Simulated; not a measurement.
Np1.75+, configuration [Hg] 5f4 6p(up 3, down 2.25) 6d1 7s1 (fractional occupations, a model configuration). All-electron calculation, non-relativistic Kohn-Sham, TPSS, spin-polarised, spherical densities, point nucleus; open shells are filled with parallel spins first (spin-orbit coupling, left out, can overturn this in heavy ions); meta-GGA in the generalised Kohn-Sham scheme; relativity is left out, which matters for an element this heavy. Program: a radial shooting solver on a logarithmic mesh with Libxc functionals.

Radial electron density D(r) = 4 pi r^2 rho(r):

| r (bohr) | D(r) (e/bohr) | spin D(r) |
|---|---|---|
| 0.0007461 | 3.537 | 0.0000808 |
| 0.0008755 | 4.755 | 0.000109 |
| 0.001019 | 6.274 | 0.000143 |
| 0.001196 | 8.361 | 0.000191 |
| 0.001404 | 11.08 | 0.000253 |
| 0.001647 | 14.58 | 0.000334 |
| 0.001933 | 19.04 | 0.000436 |
| 0.002268 | 24.64 | 0.000565 |
| 0.002641 | 31.16 | 0.000715 |
| 0.003099 | 39.42 | 0.000907 |
| 0.003637 | 49.14 | 0.00114 |
| 0.004268 | 60.23 | 0.00140 |
| 0.005008 | 72.37 | 0.00171 |
| 0.005877 | 84.99 | 0.00204 |
| 0.006842 | 96.62 | 0.00240 |
| 0.008029 | 107.4 | 0.00282 |
| 0.009422 | 115.6 | 0.00332 |
| 0.01106 | 120.1 | 0.00396 |
| 0.01298 | 120.6 | 0.00488 |
| 0.01523 | 117.8 | 0.00627 |
| 0.01787 | 113.9 | 0.00833 |
| 0.0208 | 112.0 | 0.0111 |
| 0.02441 | 115.3 | 0.0147 |
| 0.02865 | 126.0 | 0.0185 |
| 0.03362 | 142.7 | 0.0216 |
| 0.03945 | 160.5 | 0.0224 |
| 0.0463 | 171.9 | 0.0205 |
| 0.0539 | 172.2 | 0.0185 |
| 0.06325 | 162.5 | 0.0227 |
| 0.07422 | 151.1 | 0.0449 |
| 0.0871 | 148.7 | 0.0978 |
| 0.1022 | 158.0 | 0.189 |
| 0.1199 | 168.2 | 0.321 |
| 0.1396 | 164.1 | 0.481 |
| 0.1639 | 142.0 | 0.685 |
| 0.1923 | 117.6 | 0.901 |
| 0.2257 | 110.8 | 1.05 |
| 0.2648 | 120.8 | 0.979 |
| 0.3108 | 125.0 | 0.628 |
| 0.3618 | 107.3 | 0.183 |
| 0.4246 | 74.20 | -0.0141 |
| 0.4982 | 48.30 | 0.412 |
| 0.5847 | 39.85 | 1.44 |
| 0.6861 | 39.67 | 2.63 |
| 0.8052 | 35.54 | 3.52 |
| 0.9449 | 26.17 | 3.88 |
| 1.1 | 17.68 | 3.85 |
| 1.291 | 12.42 | 3.56 |
| 1.515 | 9.797 | 3.00 |
| 1.778 | 7.556 | 2.26 |
| 2.086 | 5.084 | 1.55 |
| 2.448 | 2.927 | 1.08 |
| 2.85 | 1.607 | 0.820 |
| 3.344 | 0.8963 | 0.648 |
| 3.925 | 0.5325 | 0.474 |
| 4.606 | 0.2903 | 0.281 |
| 5.405 | 0.1283 | 0.127 |
| 6.343 | 0.04359 | 0.0435 |
| 7.384 | 0.01136 | 0.0114 |
| 8.665 | 0.001825 | 0.00182 |
| 10.17 | 0.0001809 | 0.000181 |

D(r) has 5 maxima, at r = 0.0122, 0.0502, 0.125, 0.299, 0.665 bohr, and minima at 0.0206, 0.0830, 0.219, 0.613 bohr, inside which lie 1.90, 11.44, 30.91, 62.85 electrons.

The run behind this took 0.4 s (wall time) on one thread of Intel Xeon Platinum 8259CL. The host was shared with other jobs.
